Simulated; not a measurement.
CH$_{2}$FNOSi, relaxed with RKS PBE0-D4/def2-TZVP from a PBE-D4/def2-SVP geometry. The force threshold is 0.005 eV/Å; the program also tests the step.

Total charge 0; spin multiplicity 1.

Start:

```xyz
7

F     2.410   -0.332   -0.001
C     1.117   -0.088    0.066
N     0.531    0.762    0.843
Si   -0.925    0.148    0.021
O     0.348   -0.824   -0.783
H    -1.619    1.049   -0.946
H    -1.862   -0.714    0.801
```

| step | energy (eV) | largest force (eV/Å) | largest move (Å) |
| --- | --- | --- | --- |
| 1 | -15193.6984 | 0.950 | 0.000 |
| 2 | -15193.7455 | 0.552 | 0.018 |
| 3 | -15193.7620 | 0.142 | 0.017 |
| 4 | -15193.7624 | 0.103 | 0.002 |
| 5 | -15193.7626 | 0.017 | 0.003 |
| 6 | -15193.7626 | 0.003 | 0.001 |

End:

```xyz
7

F     2.379   -0.331   -0.004
C     1.104   -0.083    0.069
N     0.519    0.753    0.832
Si   -0.905    0.137    0.013
O     0.331   -0.806   -0.767
H    -1.594    1.035   -0.934
H    -1.833   -0.706    0.791
```

Hardware: 4 threads of a server CPU on a shared host. Wall time 15 s, peak host memory 0.37 GiB.

Hardware for the timed run behind this: 2 threads of Arm Neoverse V2. The machine was shared, and the program was a development build.
